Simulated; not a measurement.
All-electron atom: K+ in [Ar].

All-electron calculation, scalar-relativistic Kohn-Sham, r2SCAN, spin-unpolarised, spherical densities, finite nucleus; meta-GGA in the generalised Kohn-Sham scheme; Fermi nuclear charge, rms radius 3.4349 fm. Program: a radial shooting solver on a logarithmic mesh with Libxc functionals.

Energy parts (eV):
total: -16384.572
kinetic: 16483.783
electron-nucleus: -38878.695
Hartree: 6920.580
exchange-correlation: -910.240

Orbitals (lengths in bohr, moments of r in powers of bohr; <r^-3> diverges for s and p1/2; r(max) is where P^2 peaks):
orbital  occ.  eigenvalue (eV)  <r^-3>   r(max)      <r>
1s          2        -3545.086       -  0.05303  0.08106
2s          2        -365.6185       -   0.3176   0.3863
2p          6        -290.0401   155.1   0.2628   0.3500
3s          2         -42.8234       -    1.077    1.271
3p          6         -25.4685   14.26    1.157    1.424

The highest occupied level is 3p at -25.469 eV. Summed over all electrons, <r^2> = 19.39 bohr^2, which gives a Langevin (diamagnetic) susceptibility term of -15.4 x 10^-6 cm^3/mol. The electron density at the nucleus is 5205 e/bohr^3 (large components only).

Run time: the calculation behind this took 0.06 s of wall time on one thread (processor not recorded).
